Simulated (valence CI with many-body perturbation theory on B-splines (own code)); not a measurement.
# Questions on Mt XLIV

Level of theory: configuration interaction combined with many-body perturbation theory (CI+MBPT): six valence electrons over a frozen Dirac-Fock core [Kr] 4d10 4f14, a basis of 9 s, 9 p, 8 d, 6 f, 3 g, 1 h functions for each j, with the one-electron correlation potential Σ1, the two-electron term Σ2, the three-electron term Σ3, Breit, model QED; selected CI, second order for the rest, scaled by the run's own slope (own B-spline code, finite nucleus).

No measured spectrum was set against this ion. As an estimate, large intervals hold to a few tenths of a per cent, small ones and those within an open d or f shell to about a per cent. The list stops below the first excitations out of the core. The start configuration was taken from a lighter ion of the sequence.

Levels are named by their leading jj configuration (3d3/2^4 stands for four electrons in 3d with j = 3/2), which in mixed levels can hold well under half, so a name can repeat and another be missing.

Rates and lifetimes use the calculated energies. Strong lines usually hold to 10 to 20 %, long lifetimes can be off by a factor of two.

What is the ground level?

(5s^2 5p1/2^2 5p3/2^2) J=2, composition 68 % 5s2.5p4 3P + 32 % 5s2.5p4 1D, g = 1.335.

What is the ionisation energy?

1732.7 eV.

Where does the other parity begin?

At (5s^2 5p1/2^2 5p3/2 5d3/2) J=2, 158.01 eV.

What are the static dipole polarisabilities of the lowest levels?

(5s^2 5p1/2^2 5p3/2^2) J=2 0.0540; (5s^2 5p1/2^2 5p3/2^2) J=0 0.0539 bohr³, of which the core gives 0.00930.

Among levels below 338.77 eV, which E1 lines absorb most strongly from the ground level?

to (5s^2 5p1/2^2 5p3/2 5d5/2) J=3 at 5.949 nm, f = 0.958; to (5s 5p1/2^2 5p3/2^3) J=2 at 3.801 nm, f = 0.349; to (5s 5p1/2^2 5p3/2^3) J=1 at 3.685 nm, f = 0.279.

How well does LS coupling describe the low levels?

Among the lowest 16 levels the leading LS term, summed over configurations, holds 55 % on average. For single configurations the figures are 54 % in LS and 98 % in jj coupling. Terms mix most in the J = 3 level at 161.41 eV, where the leading one holds 28 %.

Name the longest-lived excited levels whose lifetime is computed, and their main decay.

(5s^2 5p1/2^2 5p3/2 5d3/2) J=0 at 160.22 eV lives 6.70 s, mostly by M2 to (5s^2 5p1/2^2 5p3/2^2) J=2; (5s^2 5p1/2^2 5p3/2^2) J=0 at 7.46 eV lives 180 ms, mostly by E2 to (5s^2 5p1/2^2 5p3/2^2) J=2; (5s^2 5p1/2^2 5p3/2 5d5/2) J=4 at 196.27 eV lives 3.65 μs, mostly by M1 to (5s^2 5p1/2^2 5p3/2 5d3/2) J=3.

Cost: the calculation behind this took 6.5 min of wall time on one thread of Intel Xeon at 2.3 GHz. The host was shared with other jobs.
